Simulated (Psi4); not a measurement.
Someone meant to run SVWN/6-31G** in Psi4 on H₃Si, charge +1, singlet, at a GFN2-xTB geometry (a state made from the parent by changing its charge).

Input for Psi4:
```
memory 2 GB

molecule mol {
1 1
Si    0.000000   -0.000000   -0.000000
H    -0.002251    1.464875   -0.010359
H     1.269051   -0.730793   -0.037721
H    -1.266800   -0.734083    0.048080

set {
  basis 6-31g**
  reference rks
}

energy('svwn')
print_variables()
```

It wrote (shortened):

```
Traceback (most recent call last):
  File "psi4", line 375, in <module>

  File "<string>", line 15
SyntaxError: '{' was never closed

!--------------------------------!
!                                !
!  '{' was never closed          !
!                                !
!--------------------------------!
```

Question: Diagnose this run.

Answer: The molecule block isn't closed. The program stops before any SCF cycle: `SyntaxError: '{' was never closed`. Mend: close it with }.
```diff
+}
```
The mended run converges to -290.02501 Eh.
